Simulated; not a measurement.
All-electron atom: V+ in [Ar] 3d4 (the NIST ground configuration).

Method: scalar-relativistic Kohn-Sham, LDA (Slater exchange, VWN5 correlation), spin-unpolarised, spherical densities, point nucleus; computed with a radial shooting solver on a logarithmic mesh with Libxc functionals.

Energy parts (eV):
| part | energy |
|---|---|
| total | -25763.725 |
| kinetic | 25988.180 |
| electron-nucleus | -61308.250 |
| Hartree | 10730.865 |
| exchange-correlation | -1174.520 |

Orbitals (lengths in bohr, moments of r in powers of bohr):
| orbital | occ. | eigenvalue (eV) | <r> | <r^4> | <r^2> |
|---|---|---|---|---|---|
| 1s | 2 | -5354.309 | 0.06657 | 0.00009130 | 0.005958 |
| 2s | 2 | -603.3958 | 0.3090 | 0.02240 | 0.1129 |
| 2p | 6 | -505.2237 | 0.2744 | 0.01770 | 0.09283 |
| 3s | 2 | -72.8717 | 0.9572 | 1.845 | 1.060 |
| 3p | 6 | -47.1772 | 1.031 | 2.833 | 1.258 |
| 3d | 4 | -9.2603 | 1.547 | 29.57 | 3.242 |

The highest occupied level is 3d at -9.260 eV. For comparison, the ionisation energy in NIST's Atomic Spectra Database is 14.63 eV (measured). In exact Kohn-Sham theory the highest level is minus the ionisation energy, but local and semilocal functionals leave it too shallow, through self-interaction and a potential that decays too fast; potentials with the right tail come closer.

Beside tabulated values, note that spin-unpolarised runs miss the spin-polarisation part of the exchange energy of open shells.

Time and hardware: the run behind this took 0.1 s on one thread (processor not recorded).
